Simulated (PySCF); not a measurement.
Identify the compound

The spectra below were simulated for a compound C$_{6}$H$_{10}$N$_{2}$.

1H NMR (300 MHz, computed): δ 7.33 (m, 1H), 7.22 (m, 1H), 6.92 (m, 1H), 4.09 (sept, 1H), 1.48 (d, 6H).

13C{1H} NMR (computed): δ 138.4 (CH), 137.3 (CH), 117.5 (CH), 51.0 (CH), 27.1 (CH3).

Computed data (PySCF): σ from GIAO-PBE0/pcSseg-1, geometry from GFN2-xTB. Non-relativistic, one conformer, no solvent, fast rotation and ring inversion assumed for equivalent nuclei.

Referencing at the same level of theory: TMS for 1H (σ = 31.72 ppm) and 13C (σ = 186.93 ppm).

Question: What is the structure?

Answer: 
The formula gives 3 degrees of unsaturation (1 ring in the answer). 5 carbon signals for 6 carbons: some carbons are equivalent by symmetry or fast rotation. Carbon types of the structure: 4 × CH, 2 × CH3, which accounts for all hydrogens. δC 138.4: aromatic CH between two ring heteroatoms. δC 137.3, 117.5: aromatic CH next to a ring nitrogen. δC 51.0: sp3 CH bonded to N; the inductive effect lowers its shielding. δC 27.1: methyl carbon; a saturated carbon with 1 carbon neighbour and no heteroatom attached. δH 7.33, 6.92: hydrogen on an aromatic CH next to a ring nitrogen; the ring current deshields protons in the ring plane. δH 7.22: hydrogen on an aromatic CH between two ring heteroatoms; the ring current deshields protons in the ring plane. δH 4.09: hydrogen on an sp3 CH bonded to N; its carbon carries N, which withdraws density.

These data were computed for SMILES CC(C)n1ccnc1.

The shifts were computed for this structure.

Shifts are as computed. Against solution values, carbons near 30 ppm lie about +3 ppm off and those near 130 ppm about +5 ppm. Of 1211 compounds with measured shifts, 218 miss one by over three times the rms of a fit or turn the order of signals round; such compounds aren't used in these exercises. Multiplicities follow the n + 1 count of equivalent neighbours, as no J values were calculated; m marks all less simple cases, F and P coupling included.

The PBE0/pcSseg-1 NMR shielding run behind this (18 atoms in its input) needed 42 s of wall time on one thread (processor not recorded).
